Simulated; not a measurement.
Harmonic frequencies (cm⁻¹) at PBE0-D4/def2-TZVP from the program: 34, 96, 184, 233, 447, 566, 670, 760, 902, 952, 965, 1059, 1151, 1248, 1290, 1331, 1399, 1403, 1411, 1448, 1490, 1496, 2997, 3001, 3045, 3050, 3058, 3114, 3120, 3125.

Each molecule was computed in one conformer, which needn't be the lowest.

Which molecule is it?
A. `C=C[SiH2][O]`•
B. `[CH2][Al]([CH3])[OH]`•
C. `C[B]CC`•
D. `[SiH2][CH2][GeH3]`•

C.

Wall times of runs on species here: PBE0-D4/def2-TZVP vibrational analysis (4 runs), 92 s to 4.9 min each. They ran on 2 to 4 threads of AMD EPYC 7R13 or Arm Neoverse V1 (where recorded). Some shared hosts; development build.
